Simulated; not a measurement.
The praseodymium ion Pr2+, configuration [Xe] 4f2 6p1 (not the ground configuration). All-electron calculation, scalar-relativistic Kohn-Sham, PBE, spin-polarised, spherical densities, finite nucleus; open shells are filled with parallel spins first (spin-orbit coupling, left out, can overturn this in heavy ions); Fermi nuclear charge, rms radius 4.8919 fm. Program: a radial shooting solver on a logarithmic mesh with Libxc functionals.

Unscreened Slater integrals over Kohn-Sham orbitals (eV). They are taken over the spin-up orbitals.

integral,value
"F0(6p,6p)",5.8057
"F2(6p,6p)",3.2300
"F0(6p,4f)",7.5487
"F2(6p,4f)",1.1679
"G2(6p,4f)",0.31430
"G4(6p,4f)",0.28722
"F0(6p,5p)",7.2266
"F2(6p,5p)",1.8973
"G0(6p,5p)",0.36398
"G2(6p,5p)",0.49885
"F0(6p,5s)",7.3322
"G1(6p,5s)",0.59050
"F0(4f,4f)",24.949
"F2(4f,4f)",11.671
"F4(4f,4f)",7.2837
"F6(4f,4f)",5.2288
"F0(4f,5p)",17.095
"F2(4f,5p)",6.3671
"G2(4f,5p)",3.6262
"G4(4f,5p)",2.7607
"F0(4f,5s)",18.927
"G3(4f,5s)",4.0458
"F0(5p,5p)",14.554
"F2(5p,5p)",7.8788
"F0(5p,5s)",15.480
"G1(5p,5s)",10.411
"F0(5s,5s)",16.669

Derived for the open shells (J is the average intra-shell exchange parameter used in DFT+U). 4f: F4/F2 = 0.624, F6/F2 = 0.448, J = (286 F2 + 195 F4 + 250 F6)/6435 = 0.9426 eV. 6p: J = F2/5 = 0.6460 eV.

Timing: the run behind this needed 0.25 s of wall time on one thread (processor not recorded).
